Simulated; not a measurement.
`C#[C][GeH]([CH3])[F]`. The species carries charge 0 and has multiplicity 1.

```tsv
atom	x (Å)	y (Å)	z (Å)
C1	-0.1620	2.3644	-1.2666
C2	-0.3755	1.3868	-0.5951
Ge3	-0.6538	-0.1502	0.4828
C4	0.8545	-1.3534	0.4065
F5	-2.0100	-0.9894	-0.2194
H6	0.0171	3.2277	-1.8662
H7	-1.1003	0.2626	1.8905
H8	1.7412	-0.8679	0.8170
H9	0.6413	-2.2546	0.9816
H10	1.0475	-1.6260	-0.6311
```

What are the harmonic wavenumbers in cm⁻¹ at PBE0-D4/def2-TZVP (finite differences of forces, unscaled)? (Estimate.)

Computed: 108, 117, 141, 196, 302, 321, 520, 627, 676, 697, 725, 727, 743, 821, 856, 1269, 1448, 1451, 2165, 2179, 3069, 3162, 3169, 3465.

Is this a minimum?

Yes, all 24 modes are real.

Give the ideal-gas thermochemistry at 298.15 K and 1 bar (rigid rotor, harmonic oscillator; point group C1, symmetry number 1).

Zero-point energy 173.2 kJ/mol; H(298) − E = 195.0 kJ/mol; entropy 353.7 J/(mol·K), of which translation 169.8, rotation 112.7, vibration 71.2; G(298) − E = 89.5 kJ/mol.

Wall-clock times of runs on this molecule (10 atoms): PBE0-D4/def2-TZVP relaxation, 21 s; PBE0-D4/def2-TZVP vibrational analysis, 2.5 min. They ran on 4 threads of Arm Neoverse V1. The hosts were shared with other jobs. The program was a development build.
